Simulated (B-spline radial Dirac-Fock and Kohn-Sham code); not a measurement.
# Scattering functions of Cu¹⁶⁺

System: copper as Cu¹⁶⁺, configuration 1s2 2s2 2p6 3s2 3p1.

Input file task.json (cfg lists n, l and occupation; rrms is the nuclear radius in fm):

```json
{"items": [{
  "Z": 29,
  "q": 16,
  "cfg": [[1, 0, 2], [2, 0, 2], [2, 1, 6], [3, 0, 2], [3, 1, 1]],
  "A": 63,
  "rrms": 3.8823,
  "do": ["scatter"],
  "s": [0.0, 0.09, 0.11, 0.13, 0.17, 0.21, 0.26, 0.32, 0.39, 0.49, 0.6, 0.74, 0.92, 1.14, 1.42, 1.75, 2.17, 2.69, 3.33, 4.13, 5.11, 6.33, 7.84],
  "pz": [0, 0.1, 0.2, 0.3, 0.4, 0.5, 0.6, 0.8, 1.0, 1.2, 1.4, 1.6, 1.8, 2.0, 2.5, 3.0, 4.0, 5.0, 7.0, 10.0, 15.0, 20.0, 30.0, 40.0, 60.0, 100.0],
  "hv_scatter": [2000, 8047.8, 17479.3, 20000, 100000, 200000, 500000, 1000000]
}]}
```

Run with: `python xray_run.py task.json out`

Calculated with a radial B-spline solver, using Dirac-Fock orbitals of the configuration average with a finite nucleus. f₀ is the Fourier transform of the spherical electron density, S the Waller-Hartree incoherent function, and s = sin θ/λ. The electron scattering factor follows from the Mott-Bethe formula f_e = 0.023934 Å⁻¹·(Z − f₀)/s².

```tsv
s (Å⁻¹)	f₀	S	f_e (Å)
0	13.000	0.000	–
0.09	12.903	0.142	47.565
0.11	12.855	0.211	31.935
0.13	12.798	0.292	22.945
0.17	12.660	0.488	13.533
0.21	12.488	0.723	8.961
0.26	12.234	1.061	5.936
0.32	11.879	1.509	4.002
0.39	11.411	2.059	2.768
0.49	10.686	2.829	1.826
0.6	9.870	3.593	1.272
0.74	8.887	4.414	0.879
0.92	7.797	5.289	0.600
1.14	6.733	6.230	0.410
1.42	5.649	7.323	0.277
1.75	4.555	8.440	0.191
2.17	3.385	9.556	0.130
2.69	2.367	10.494	0.088
3.33	1.684	11.183	0.059
4.13	1.309	11.697	0.039
5.11	1.089	12.120	0.026
6.33	0.884	12.476	0.017
7.84	0.660	12.735	0.011
```

f₀ starts at the number of electrons, 13, and has fallen to half at s ≈ 1.20 Å⁻¹. The sum of ⟨r²⟩ over the electrons is 1.646 bohr². For an ion f_e diverges as s goes to zero, because of the net charge.
